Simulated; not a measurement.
Reactions of CH2GaNO (`N#[C][GaH][OH]`).

Gas-phase electronic energies from the program, PBE0-D4/def2-TZVP geometries. CBS: MP2 limit from def2 TZ/QZ plus the TZ coupled-cluster correction, frozen cores. This one scheme is used for every species. Functionals use def2-TZVPP. For Ga, Se outer-core shells are correlated without core-valence functions, which leaves a few kJ/mol of doubt a bond. Scalar relativity is left out up to krypton. One conformer a species, not always the lowest.

| reaction | r2SCAN-D4 (kcal/mol) | CCSD(T)/CBS(def2) (kcal/mol) |
| --- | --- | --- |
| `N#[C][GaH][OH]` + `[OH][AlH2]` → `N#[C][AlH][OH]` + `[OH][GaH2]` | -7.1 | -6.1 |
| `N#[C][GaH][OH]` + H₂Se → `[OH][GaH][SeH]` + `C#N` | -15.7 | -15.1 |
| `N#[C][GaH][OH]` → `N#C[O][GaH2]` | 19.7 | 25.8 |
| `N#[C][GaH][OH]` + `CC(C)[CH2][AlH2]` → `[OH][GaH][CH2][AlH2]` + `CC(C)C#N` | -6.0 | -4.7 |

Largest T1 diagnostic: 0.015, for `N#C[O][GaH2]`.

Wall-clock times of runs on species here: PBE0-D4/def2-TZVP vibrational analysis (10 runs), 3.6 s to 8.3 min each. They ran on 2 to 4 threads of various AMD EPYC, Arm Neoverse and Intel Xeon processors (where recorded). Some shared hosts; development build.
